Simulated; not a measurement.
The structure below was handed to an optimiser as a first guess. Cl2H2O2Si2 (intended: SMILES Cl[Si@H]1O[Si@H](Cl)O1), positions of O3 and Cl5 exchanged.

```xyz
8

Cl     2.4332     1.0165    -1.2045
Si     1.0493     0.4944     0.2787
O     -2.4332    -1.0165     1.2045
Si    -1.0493    -0.4944    -0.2787
Cl    -0.5077     1.1219    -0.0788
O      0.5077    -1.1219     0.0788
H      1.4705     0.7818     1.6581
H     -1.4705    -0.7818    -1.6581
```
Charge 0, spin multiplicity 1.

Level of theory: PBE0/def2-TZVP, restricted as run.

After 48 energy evaluations the energy has fallen by 1026.2 kJ/mol and it rearranges, SMILES O=[SiH]O[SiH](Cl)Cl. Against the start: No longer counted as bonds: Si4–Cl5 (1.72 → 4.19 Å). The end point (C1): very flat minimum (lowest mode 11 cm⁻¹; its symmetry is not resolved).

Final geometry:
```xyz
8

Cl     2.6757     0.6886    -0.9482
Si     1.0009     0.7825     0.1913
O     -1.9138    -1.5188     1.1737
Si    -1.3661    -1.1606    -0.1867
Cl     0.2764     2.6774     0.1970
O     -0.1141    -0.1944    -0.5022
H      1.3070     0.3579     1.5621
H     -1.8660    -1.6326    -1.4870
```

Another start of this set ends 174.0 kJ/mol lower at this level (the intended structure, SMILES Cl[Si@H]1O[Si@H](Cl)O1; C2h). Bonds are judged by distance (1.2 times the sum of covalent radii, 1.32 for bridging hydrogen, 1.5 where pieces are held stiffly; atoms across a flat four-ring of two O, N, S or halogen bridges, and doubly bridged s-block atoms, are not joined).

The first relaxation and Hessian took roughly 25 core-minutes.
